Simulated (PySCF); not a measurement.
An unknown shows these calculated signals:

¹H NMR (400 MHz, computed): δ 7.45 (m, 1H), 2.61 (s, 1H), 2.39 (t, 2H), 1.71 (m, 2H), 0.93 (t, 3H).

¹³C{¹H} NMR (computed): δ 168.1 (CH), 114.0 (C), 89.7 (CH), 83.4 (C), 32.0 (CH2), 23.2 (CH2), 14.2 (CH3).

[PySCF 2.14: PBE0/pcSseg-1 with gauge-including orbitals; GFN2-xTB geometry; in vacuum; equivalent nuclei averaged; a single conformation; non-relativistic Hamiltonian]

Scale: TMS for ¹H (σref 31.72) and ¹³C (σref 186.93) (reference shieldings calculated alike).

**Question.** Which of these does the molecule contain: a C≡C triple bond, a non-aromatic C=C double bond, a CH3CH2 unit, a ketone, a heteroaromatic ring, an aldehyde?

**Answer.** 
- A C≡C triple bond: yes (δC 89.7, 83.4; δH 2.61 (s)).
- A non-aromatic C=C double bond: yes.
- A CH3CH2 unit: yes (δC 14.2, 23.2; δH 0.93 (t), 1.71 (m)).
- A ketone: no.
- A heteroaromatic ring: no.
- An aldehyde: no.

The data belong to `C#C/C(=C/F)CCC`, C₇H₉F; they needn't prove each group on their own.

Carbon signals by region: 1 in the far downfield region (above 160 ppm), 1 in the sp2 and nitrile region (100–160 ppm), 2 at 50–100 ppm, 3 below 50 ppm. Above 160 ppm: 168.1, alkene CH.

Splittings by ¹⁹F in the carbon and heteronuclear signals aren't shown, as no couplings were computed. Shifts are as computed. Against solution values, carbons near 30 ppm lie about +3 ppm off and those near 130 ppm about +5 ppm. Of 1211 compounds with measured shifts, 218 miss one by over three times the rms of a fit or turn the order of signals round; such compounds aren't used in these exercises. Multiplicities follow the n + 1 count of equivalent neighbours, as no J values were calculated; m marks all less simple cases, F and P coupling included.

Cost: the PBE0/pcSseg-1 NMR shielding run behind this (17 atoms in its input) took 33 s (wall time) on one thread of Arm Neoverse V1, with a peak memory of 0.87 GiB. The host was shared, so the time is rough.
